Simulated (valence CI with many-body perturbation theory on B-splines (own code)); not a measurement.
E1 transitions of Es LXXXVI

Computed by valence CI with perturbative core correlation (CI+MBPT): four valence electrons over a frozen Dirac-Fock core [Ne], radial functions for each j: 11 s, 11 p, 10 d, 8 f, 5 g, 2 h, with the one-electron correlation potential Σ1 (screened to all orders), the two-electron term Σ2, the three-electron term Σ3, Breit, model QED; selected single and double excitations, second order for the rest, scaled by the run's own slope (own B-spline code, finite nucleus).

The last digits are not significant, and no measured levels were compared; by estimate large intervals hold to a few tenths of a per cent, small ones and those within an open d or f shell to about a per cent. Among the levels kept, up to 610 cm⁻¹ of a level comes from second order outside the variational space, and about a tenth of that is noise between levels of different J, which matters for small intervals.

Lines 151 to 200 of 539 in falling wavelength, among levels below 5732.2 eV, chosen from the strongest by gf and those to the six lowest levels. Wavelengths and rates use the calculated energies. Electric multipoles are in the length gauge with retardation, E1 and E2 with the static RPA response of the core. Weak lines are less certain than strong ones. Lines between different terms over intervals too small for the method are left out, as are lines whose strength nearly cancels. Where a level lies close to another of its J and parity, the split of strength between their lines is uncertain. The highest levels of a list are the least certain.

Levels are named by their leading jj configuration (3d3/2^4 stands for four electrons in 3d with j = 3/2), which in mixed levels can hold well under half, so a name can repeat and another be missing. Letters in brackets count levels of one name in rising energy.

```csv
λ vac (Å),Upper,Lower,A (s⁻¹),log gf,Branch %
18.72,(3s 3p1/2 3d3/2 3d5/2) J=3 [c],(3p1/2^2 3p3/2^2) J=2,6.33e+11,-0.63,14.4
18.72,(3s 3p1/2 3d3/2 3d5/2) J=3 [a],(3s 3p1/2 3p3/2 3d3/2) J=2 [a],1.16e+12,-0.37,69.4
18.72,(3s 3p1/2 3d3/2 3d5/2) J=4 [a],(3s 3p1/2 3p3/2 3d3/2) J=3 [a],7.97e+11,-0.42,27.0
18.72,(3s 3p1/2 3d5/2^2) J=0,(3s 3p1/2 3p3/2 3d5/2) J=1 [b],1.63e+12,-1.07,48.4
18.72,(3s 3p1/2 3d3/2 3d5/2) J=5,(3s 3p1/2 3p3/2 3d3/2) J=4,1.28e+12,-0.13,93.6
18.71,(3s 3p1/2 3d3/2 3d5/2) J=2 [c],(3s 3p1/2 3p3/2 3d3/2) J=1 [b],8.11e+11,-0.67,2.1
18.71,(3s 3p1/2 3d5/2^2) J=2 [a],(3s 3p1/2 3p3/2 3d5/2) J=3 [a],3.92e+11,-0.99,12.8
18.70,(3s 3p1/2 3p3/2 3d5/2) J=3 [a],(3s 3p1/2 3p3/2^2) J=2 [a],1.83e+12,-0.17,83.1
18.69,(3s^2 3d3/2 3d5/2) J=1,(3s^2 3p3/2 3d3/2) J=1,7.05e+11,-0.96,1.1
18.69,(3s^2 3d3/2 3d5/2) J=1,(3s^2 3p3/2 3d3/2) J=0,7.63e+11,-0.92,1.2
18.69,(3s 3p3/2^2 3d5/2) J=2 [c],(3s 3p3/2^3) J=1,2.72e+12,-0.15,4.0
18.67,(3p1/2^2 3d3/2 3d5/2) J=4,(3s 3p1/2 3d3/2^2) J=3,5.11e+11,-0.62,32.5
18.67,(3s 3p1/2 3d5/2^2) J=3 [a],(3s 3p1/2 3p3/2 3d5/2) J=4 [b],2.13e+11,-1.11,7.5
18.65,(3s 3p1/2 3p3/2 3d5/2) J=2 [c],(3s 3p1/2 3p3/2^2) J=2 [b],4.98e+11,-0.89,7.0
18.63,(3s 3p1/2 3p3/2 3d5/2) J=1 [b],(3s 3p1/2 3p3/2^2) J=0,8.70e+11,-0.87,8.7
18.60,(3s 3p1/2 3p3/2 3d5/2) J=3 [d],(3s 3p1/2 3p3/2^2) J=2 [b],1.57e+12,-0.25,5.7
18.58,(3s 3p1/2 3d3/2 3d5/2) J=1 [a],(3s 3p1/2 3p3/2 3d3/2) J=1 [a],6.78e+11,-0.98,39.1
18.57,(3s 3p1/2 3d3/2 3d5/2) J=4 [b],(3s 3p1/2 3p3/2 3d3/2) J=4,2.05e+11,-1.02,5.3
18.56,(3s 3p1/2 3d3/2 3d5/2) J=2 [a],(3s 3p1/2 3p3/2 3d3/2) J=2 [a],5.57e+11,-0.84,18.6
18.56,(3s 3p1/2 3d3/2 3d5/2) J=4 [c],(3s 3p1/2 3p3/2 3d3/2) J=3 [c],6.39e+11,-0.53,1.1
18.55,(3p1/2^2 3d5/2^2) J=2,(3p1/2^2 3p3/2 3d5/2) J=2,1.08e+12,-0.55,37.5
18.54,(3s^2 3p3/2 3d5/2) J=3,(3s^2 3p3/2^2) J=2,2.60e+12,-0.03,98.7
18.52,(3s 3p1/2 3d5/2^2) J=1 [b],(3s 3p1/2 3p3/2 3d5/2) J=1 [c],7.60e+11,-0.93,19.0
18.50,(3s 3p1/2 3d3/2 3d5/2) J=1 [a],(3s 3p1/2 3p3/2 3d3/2) J=0,7.84e+11,-0.92,45.2
18.49,(3s^2 3d5/2^2) J=0,(3s^2 3p3/2 3d5/2) J=1,3.49e+12,-0.75,95.6
18.49,(3s 3p1/2 3d5/2^2) J=3 [a],(3s 3p1/2 3p3/2 3d5/2) J=3 [b],1.39e+12,-0.30,48.8
18.48,(3s 3p1/2 3d5/2^2) J=1 [b],(3s 3p1/2 3p3/2 3d5/2) J=2 [c],6.08e+11,-1.03,15.2
18.46,(3s^2 3d3/2 3d5/2) J=4,(3s^2 3p3/2 3d3/2) J=3,1.44e+12,-0.18,2.6
18.44,(3s 3p1/2 3p3/2 3d5/2) J=4 [c],(3s 3p1/2 3p3/2^2) J=3,1.22e+12,-0.25,9.2
18.43,(3s 3p1/2 3d5/2^2) J=2 [b],(3s 3p1/2 3p3/2 3d5/2) J=2 [b],8.81e+11,-0.65,23.2
18.42,(3p1/2^2 3d3/2 3d5/2) J=1,(3p1/2^2 3p3/2 3d3/2) J=0,5.02e+11,-1.12,30.7
18.41,(3p1/2^2 3d5/2^2) J=0,(3p1/2^2 3p3/2 3d5/2) J=1,2.14e+12,-0.96,63.1
18.35,(3s 3p1/2 3d5/2^2) J=2 [a],(3s 3p1/2 3p3/2 3d5/2) J=2 [a],1.78e+12,-0.35,58.2
18.34,(3s^2 3d5/2^2) J=2,(3s^2 3p3/2 3d5/2) J=2,2.02e+12,-0.29,62.9
18.34,(3p1/2^2 3d3/2 3d5/2) J=3,(3s 3p1/2 3d3/2^2) J=2 [a],3.90e+11,-0.86,26.6
18.33,(3s 3p1/2 3d5/2^2) J=5,(3s 3p1/2 3p3/2 3d5/2) J=5,7.06e+11,-0.41,29.3
18.32,(3s^2 3d5/2^2) J=4,(3s^2 3p3/2 3d5/2) J=4,7.99e+11,-0.44,27.7
18.32,(3p1/2^2 3d5/2^2) J=4,(3p1/2^2 3p3/2 3d5/2) J=4,4.03e+11,-0.74,15.8
18.29,(3s 3p3/2^2 3d5/2) J=3 [c],(3s 3p3/2^3) J=2,2.03e+12,-0.15,3.6
18.28,(3s 3p1/2 3p3/2 3d5/2) J=3 [b],(3s 3p1/2 3p3/2^2) J=2 [a],2.18e+11,-1.12,4.3
18.26,(3s 3p1/2 3d3/2 3d5/2) J=4 [c],(3s 3p1/2 3p3/2 3d3/2) J=3 [b],6.82e+11,-0.51,1.2
18.22,(3s 3p3/2^2 3d5/2) J=2 [b],(3s 3p3/2^3) J=2,4.64e+11,-0.94,1.3
18.21,(3s 3p1/2^2 3d5/2) J=2,(3s 3p1/2^2 3p3/2) J=2,1.97e+11,-1.31,14.2
18.17,(3s 3p1/2 3d5/2^2) J=1 [a],(3s 3p1/2 3p3/2 3d5/2) J=1 [a],7.99e+11,-0.93,20.1
18.11,(3s 3p1/2 3d5/2^2) J=4 [a],(3s 3p1/2 3p3/2 3d5/2) J=4 [a],7.74e+11,-0.47,25.8
17.94,(3p1/2^2 3d5/2^2) J=2,(3s 3p1/2 3d3/2 3d5/2) J=2 [a],3.45e+11,-1.08,12.0
17.76,(3s 3p1/2 3p3/2 3d5/2) J=3 [c],(3s 3p1/2 3p3/2^2) J=2 [a],2.68e+11,-1.05,1.2
10.21,(3s^2 3p3/2^2) J=2,(3s^2 3p1/2 3d3/2) J=2,3.65e+09,-3.55,4.3
10.14,(3s^2 3p3/2^2) J=2,(3s 3p1/2^2 3p3/2) J=1,3.29e+10,-2.60,39.0
9.900,(3s^2 3p3/2^2) J=0,(3s 3p1/2^2 3p3/2) J=1,2.97e+10,-3.36,44.7
```

Run time: the calculation behind this took 1.8 min on one thread of Arm Neoverse V1. The host was shared with other jobs.
